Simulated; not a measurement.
Gas-phase electronic energies from the program, PBE0-D4/def2-TZVP geometries. CBS: MP2 limit from def2 TZ/QZ plus the TZ coupled-cluster correction, frozen cores. This one scheme is used for every species. DFT in def2-TZVPP. B3LYP here is the variant with VWN-RPA as its local correlation; programs differ in this. One conformer a species, not always the lowest.

Consider the redistribution: `C=COBO` + `C[SiH2]C(=N)N` → `N=C(N)BO` + `C=CO[SiH2]C`.

```tsv
level	ΔE (kJ/mol)	difference from CCSD(T)/CBS
PBE-D4	19.6	8.0
PBE0-D4	17.7	6.1
B3LYP-D4	13.5	1.9
ωB97X-V	13.4	1.8
B2PLYP	13.1	1.5
PBE	20.7	9.1
r2SCAN	15.7	4.1
PBE0	18.6	7.0
B3LYP	15.2	3.6
HF/def2-TZVPP	9.8	-1.8
MP2/def2-TZVPP	11.7	0.1
SCS-MP2/def2-TZVPP	10.3	-1.3
MP2/def2-QZVPP	10.5	-1.1
SCS-MP2/def2-QZVPP	9.4	-2.2
HF/CBS(def2)	9.2	-2.4
MP2/CBS(def2)	10.1	-1.5
CCSD(T)/CBS	11.6	0
```

Largest T1 diagnostic among the species: 0.014.

CCSD(T)/CBS has its own doubt, a few kJ/mol and more with outer-core shells, so smaller differences from it don't rank the levels.

Wall-clock time of a run on species here: PBE0-D4/def2-TZVP vibrational analysis, 2.6 min. It ran on 2 threads of Arm Neoverse V2. Shared host; development build.
